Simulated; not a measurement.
Question: Bh I, 107 electrons, occupied as [Rn] 5f14 6d4 7s2 7f1 (not the ground configuration). Calculated with a radial shooting solver on a logarithmic mesh with Libxc functionals: scalar-relativistic Kohn-Sham, r2SCAN, spin-unpolarised, spherical densities, finite nucleus; meta-GGA in the generalised Kohn-Sham scheme; Fermi nuclear charge, rms radius 5.97 fm (estimated from 0.836 A^(1/3) + 0.57 fm). Some entries of the table are withheld. Estimate them.

orbital,occ.,eigenvalue (hartree),<r^2> (bohr^2)
1s,2,-6249.066,0.0001649
2s,2,-1245.905,(1)
2p,6,-965.5477,0.002397
3s,2,-330.2973,0.01558
3p,6,-254.7572,0.01807
3d,10,-204.1632,0.01534
4s,2,-92.23209,0.06988
4p,6,-67.68435,0.08609
4d,10,-48.31742,0.09296
4f,14,(2),0.08551
5s,2,-22.89064,0.2775
5p,6,-14.90559,0.3651
5d,10,-8.01616,0.4779
6s,2,-3.96187,1.243
6p,6,-1.96051,1.981
5f,14,-1.67421,0.8104
7s,2,-0.51702,8.103
6d,4,(3),4.851
7f,1,(4),(5)

Answer: 
(1) 2s <r^2> (bohr^2): 0.002411
(2) 4f eigenvalue (hartree): -29.67733
(3) 6d eigenvalue (hartree): -0.44083
(4) 7f eigenvalue (hartree): -0.01184
(5) 7f <r^2> (bohr^2): 1100

Time and hardware: the calculation behind this took 0.64 s (wall time) on one thread (processor not recorded).
